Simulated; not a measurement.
Results of a calculation; reference values are marked as such.
Task: Mean orbital radii <r> (bohr) of the nobelium ion No+, [Rn] 5f14 7s1, of relativity; Dirac values are averaged over j with weights 2j + 1. Spin-unpolarised spherical Kohn-Sham, PBE, point nucleus unless stated (finite: rms radius 5.8989 fm), a radial shooting solver on a logarithmic mesh with Libxc functionals. A level marked "c x" has the speed of light scaled by that factor.

shell       non-rel.
4p            0.3173
4d            0.3100
4f            0.2905
5s            0.6426
5p            0.6641
5d            0.7213
6s             1.485
6p             1.686
5f            0.9705
7s             4.118
6d (empty)     2.797
7p (empty)     5.069

Give the values at the level "Dirac, c x 1.25".

Result: 
shell       Dirac, c x 1.25  change of magnitude (%)
4p                   0.3022                    -4.75
4d                   0.3071                    -0.95
4f                   0.2931                    +0.89
5s                   0.5840                    -9.12
5p                   0.6344                    -4.48
5d                   0.7182                    -0.43
6s                    1.318                   -11.26
6p                    1.602                    -4.99
5f                    1.021                    +5.17
7s                    3.718                    -9.71
6d (empty)            2.977                    +6.46
7p (empty)            4.946                    -2.43

Timing: of two timed runs behind this, the shorter needed 0.17 s of wall time and the longer 0.26 s, on one thread (processor not recorded).
